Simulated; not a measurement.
**Abstraction of F: GeHF3 + BF2 → GeHF2 + BF3**

Species: GeHF3 `[F][GeH]([F])[F]`, singlet; BF2 `F[B]F`, doublet; GeHF2 `[F][GeH][F]`, doublet; BF3 (boron trifluoride) `FB(F)F`, singlet. A radical takes F: the energy is the difference in strength between the Ge–F bond broken and the B–F bond made.

Shapes, held fixed at every level: PBE0-D4/def2-TZVP. Programs: an electronic-structure code. The zero-point and thermal change to 298 K, harmonic and unscaled (PBE0-D4/def2-TZVP), is +2.0 kJ/mol.

**Question.** Estimate ΔH(298 K) of this reaction.

**Answer.** The highest level, CCSD(T)/def2-TZVPP, gives ΔH(298 K) = -157.1 kJ/mol; the levels span -181.7 to -151.4. The column of differences is taken from that level and isn't an error. No measured value is set beside it here. Open shells run unrestricted. Relativity is left out for Ge. Outer-core shells of Ge are correlated, in sets that cover them unevenly. Core time is wall time times threads, on shared x86 and Arm servers, and rough.

```tsv
level	kind	ΔH(298 K) (kJ/mol)	less CCSD(T)/def2-TZVPP	core time (sum over the molecules)
HF/def2-TZVPP	Hartree–Fock	-151.4	+5.7	–
SPW92/def2-TZVPP	LDA	-181.7	-24.6	8.6 s
r2SCAN-D4/def2-TZVPP	meta-GGA	-160.9	-3.8	28 s
B3LYP-D4/def2-TZVPP	global hybrid	-172.7	-15.6	18 s
PBE0-D4/def2-TZVPP	global hybrid	-167.1	-10.0	13 s
wB97X-V/def2-TZVPP	range-separated hybrid	-161.6	-4.5	39 s
CCSD(T)/def2-TZVPP	coupled cluster or CI	-157.1	0.0	5.2 min
```

Timing: 28 timed runs behind this (inputs of 3 to 5 atoms) needed 0.25 s to 1.7 min of wall time each (median 2.3 s), on 2 to 4 threads of AMD EPYC 7R13 or Intel Xeon 6975P-C (where recorded), plus one NVIDIA H100 GPU for one of the runs. Some hosts and some GPUs were shared with other jobs. The program was a development build.
